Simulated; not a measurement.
PBE against B3LYP (VWN5) for TiF4, multiplicity 3. Each level is taken at its own relaxed geometries (where no basis is named, def2-TZVP; DFT functionals carry a dispersion term only where D3 is named).

The structure compared is the lowest at B3LYP (VWN5) among those that both levels reach and that pass the checks made (modes over 15 cm⁻¹, clear bonding, no singlet with degenerate open orbitals and, where defined, T1 under 0.022 for singlets or 0.03 for open shells and <S²> within 0.1 of the pure value). Its geometry at B3LYP (VWN5):

```xyz
5

Ti    -0.1888     0.2469    -0.1321
F      0.5702     1.8092    -0.5065
F      0.5528    -0.6818     1.4401
F     -1.9140    -0.0516    -0.4342
F      0.9798    -1.3226    -0.3673
```
Charge 0, spin multiplicity 3.

```csv
quantity,PBE,B3LYP (VWN5),PBE − B3LYP (VWN5)
shortest F–Ti bond (Å),1.776,1.777,-0.001
longest F–Ti bond (Å),1.974,1.971,+0.004
highest mode (cm⁻¹),751,760,-9
harmonic zero-point energy (kcal/mol),4.69,4.77,-0.09
```

The ab initio and DFT runs are unrestricted. Only some starts were tried; other isomers or loose complexes may lie lower. Modes are matched by rank, not by symmetry. 

B3LYP (VWN5) is itself an approximate functional, so these are differences between two approximations. Differences are taken before rounding.
Like structures have the same bonds, angles within 12° and torsions within 30°; open shells and d-metal species must also agree within 0.045 Å and 12 % in the top mode, and such a diatomic may not be both longer by over 0.015 Å and stiffer by over 3 % at one level, to screen out the grossest mismatches of electronic state.
The multiplicity was held at 3. This triplet, C2v at both levels, is an excited state: the ground state of TiF4 is the tetrahedral closed-shell (d⁰) singlet, which is not compared here.
Bonds are judged by distance (1.2 times the sum of covalent radii, 1.32 for bridging hydrogen, 1.5 where pieces are held stiffly; atoms across a flat four-ring of two O, N, S or halogen bridges, and doubly bridged s-block atoms, are not joined).
